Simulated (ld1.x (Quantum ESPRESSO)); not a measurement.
## Cutoff test, Pu (Z = 94), TM semilocal

plutonium (Pu), norm-conserving Troullier–Martins (semilocal form), made with ld1.x (Quantum ESPRESSO) 7.5 (LDA (PZ), scalar-relativistic). Core [Xe] 4f14 5d10, reference 5f6 6s2 6p6 6d0 7s2 7p0. Waves: 6s (bound): rc 1.40 bohr; 6d (bound, empty): rc 4.15 bohr; 5f (bound): rc 0.76 bohr; 6p (bound): rc 2.05 bohr. Local part: the p channel. Core correction: none.

Occupied shells without a wave of their own: 7s. They enter only through the test configuration that unscreens the potential.

The pseudo-atom Hamiltonian at the reference potential is diagonalised in spherical Bessel functions j_l(qr) that vanish at 20 bohr, with q² up to the cutoff. All-electron valence levels (Ry): 6s -3.6199, 7s -0.2971, 6d -0.1095, 5f -0.1562, 6p -1.6564, 7p -0.0755.

Q: How do the lowest levels (Ry) of each channel move with the cutoff, and are there ghosts?

A:

```tsv
cutoff (Ry)	s #1	s #2	d #1	d #2	f #1	f #2	p #1	p #2	Σ f·Δε (mRy)
8	-2.9157	-0.2187	-0.1077	0.0569	0.0900	0.1960	-1.5975	-0.0725	3408.1
15	-3.4184	-0.2718	-0.1095	0.0566	0.0900	0.1953	-1.6227	-0.0740	2144.9
25	-3.5694	-0.2959	-0.1095	0.0566	0.0899	0.1944	-1.6536	-0.0760	1608.8
35	-3.5780	-0.2966	-0.1095	0.0566	0.0898	0.1925	-1.6546	-0.0761	1583.9
50	-3.6125	-0.3001	-0.1095	0.0566	0.0895	0.1816	-1.6562	-0.0762	1496.0
70	-3.6180	-0.3011	-0.1095	0.0566	0.0864	0.1121	-1.6564	-0.0762	1463.9
100	-3.6195	-0.3012	-0.1095	0.0566	0.0518	0.0923	-1.6564	-0.0762	1252.3
140	-3.6199	-0.3012	-0.1095	0.0566	0.0320	0.0915	-1.6564	-0.0762	1132.9
180	-3.6199	-0.3012	-0.1095	0.0566	0.0033	0.0911	-1.6564	-0.0762	960.4
260	-3.6200	-0.3012	-0.1095	0.0566	-0.0949	0.0906	-1.6564	-0.0762	371.1
400	-3.6200	-0.3012	-0.1095	0.0566	-0.1568	0.0904	-1.6564	-0.0762	0.0
```

Result: no extra level below or beside the all-electron valence levels (s, d, f, p tested); the semilocal form is local in each channel, so this says nothing of the separable form that plane-wave codes build from it; 10 mRy is reached at over 300 Ry and 1 mRy at over 300 Ry.

1 of 9 tests not solved or not reliable.

Cost: the run behind this needed 9.3 s of wall time on one thread (processor not recorded).
